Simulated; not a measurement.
Values are calculated unless marked as measured or tabulated.
Fr XXXIV, configuration [Kr] 4d10 4f8 (the NIST ground configuration). Code: a radial shooting solver on a logarithmic mesh with Libxc functionals. Model: Dirac Kohn-Sham, BLYP, spin-unpolarised, spherical densities, finite nucleus; open shells fill j = l - 1/2 first; Fermi nuclear charge, rms radius 5.6951 fm.

Normalised radial functions P(r) = r R(r) (large component), r in bohr:

r	4p3/2	4f5/2	4f7/2
0.001198	0.0073	0.0000	0.0000
0.001523	0.0114	0.0000	0.0000
0.001952	0.0179	0.0000	0.0000
0.002481	0.0275	0.0000	0.0000
0.003154	0.0421	0.0000	0.0000
0.004042	0.0647	0.0000	0.0000
0.005138	0.0971	0.0000	0.0000
0.006531	0.1437	0.0001	0.0001
0.008303	0.2090	0.0002	0.0001
0.01064	0.3004	0.0004	0.0003
0.01353	0.4137	0.0010	0.0008
0.0172	0.5475	0.0024	0.0020
0.02204	0.6903	0.0055	0.0047
0.02801	0.7985	0.0123	0.0108
0.03561	0.8215	0.0268	0.0241
0.04563	0.6820	0.0579	0.0531
0.05801	0.3326	0.1169	0.1090
0.07375	-0.2127	0.2245	0.2122
0.0945	-0.8243	0.4125	0.3945
0.1201	-1.1642	0.6879	0.6645
0.1527	-0.9424	1.0470	1.0205
0.1957	-0.0464	1.4418	1.4173
0.2488	1.0943	1.7250	1.7092
0.3163	1.8571	1.7749	1.7726
0.4053	1.8202	1.5145	1.5253
0.5152	1.1879	1.0435	1.0600
0.655	0.5149	0.5484	0.5624
0.8394	0.1319	0.1958	0.2031
1.067	0.0198	0.0463	0.0486

4p3/2: eigenvalue -1837.5 eV, 2 radial nodes at r = 0.0676, 0.198 bohr, <r> = 0.368 bohr, 90 % of the charge inside 0.529 bohr. 4f5/2: eigenvalue -1292.8 eV, 0 radial nodes, <r> = 0.349 bohr, 90 % of the charge inside 0.530 bohr. 4f7/2: eigenvalue -1283.0 eV, 0 radial nodes, <r> = 0.353 bohr, 90 % of the charge inside 0.535 bohr.

The calculation behind this took 0.15 s of wall time on one thread (processor not recorded).
